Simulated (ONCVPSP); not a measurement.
# Which change was made? (Np, ONCV)

- Element: Np
- Generator: ONCVPSP 4.0.1
- Type: optimised norm-conserving Vanderbilt (ONCV)
- Functional: PW91
- Relativity: fully relativistic
- Frozen core: [Xe] 4f14 5d10
- Valence charge: 15
- Reference configuration: 5f4 6s2 6p6 6d1 7s1.5 7p0.5
- Partial waves: 6s+7s: rc 2.70 bohr, ncon 5, nbas 9, qcut 4.7 1/bohr, 2 projectors; 6p+7p: rc 2.80 bohr, ncon 4, nbas 7, qcut 4.3 1/bohr, 3 projectors, debl 2 Ha; 6d: rc 3.50 bohr, ncon 3, nbas 7, qcut 5 1/bohr, 2 projectors, debl 3.3 Ha; 5f: rc 1.55 bohr, ncon 4, nbas 8, qcut 12.5 1/bohr, 2 projectors, debl 3.4 Ha
- Local potential: polynomial inside 1.00 bohr (lpopt 5, dvloc0 2 Ha)
- Core correction: Teter function fitted to the true core (icmod 2), fcfact 0.6

Open shells are filled in proportion to 2j + 1.

Cutoffs, loose and tight: the cutoffs (Ha) at which the residual kinetic energy of the hardest occupied pseudo-wave falls to 1 and 0.1 mHa per electron. They do not see the model core or the augmentation charge, which bear on the density cutoff. Test errors are all-electron minus pseudo excitation energies from the reference, over the configurations 5f4 6s2 6p6 6d1 7s2 7p0; 5f4 6s2 6p6 6d1 7s1 7p0; 5f4 6s2 6p6 6d1 7s0 7p0; 5f5 6s2 6p6 6d1 7s0 7p0; variants that change the core or the reference have their own tests. The largest error is taken over the tests solved by every variant that gives reliable tests at all, those not shown here included: 5f4 6s2 6p6 6d1 7s0 7p0; 5f4 6s2 6p6 6d1 7s1 7p0; 5f4 6s2 6p6 6d1 7s2 7p0.

The base gives: outcome: generated; cutoff, loose: 52 Ha; cutoff, tight: 60 Ha; bound ghosts: s, p3/2, p1/2, f5/2; GHOST(+) flags above zero: d5/2, d3/2; largest test error (meV): -1.0.

After one change the result is: outcome: generated; cutoff, loose: 52 Ha; cutoff, tight: 60 Ha; bound ghosts: s, p3/2; GHOST(+) flags above zero: d5/2, p1/2, d3/2; largest test error (meV): -0.9. Which change was it?
A. local potential polynomial inside 1.00 bohr (lpopt 5, dvloc0 6 Ha)
B. local potential polynomial inside 1.00 bohr (lpopt 5, dvloc0 9.5 Ha)
C. local potential polynomial inside 1.00 bohr (lpopt 5, dvloc0 3 Ha)

A. The others give: local potential polynomial inside 1.00 bohr (lpopt 5, dvloc0 3 Ha) → outcome: generated; cutoff, loose: 52 Ha; cutoff, tight: 60 Ha; bound ghosts: s, p3/2, p1/2; GHOST(+) flags above zero: d5/2, d3/2; largest test error (meV): -1.2 | local potential polynomial inside 1.00 bohr (lpopt 5, dvloc0 9.5 Ha) → outcome: generated; cutoff, loose: 52 Ha; cutoff, tight: 60 Ha; bound ghosts: s; GHOST(+) flags above zero: p3/2, d5/2, p1/2, d3/2; largest test error (meV): -1.1.

Time and hardware: 4 timed runs behind this took 9.9 to 11 s of wall time each, on one thread (processor not recorded).
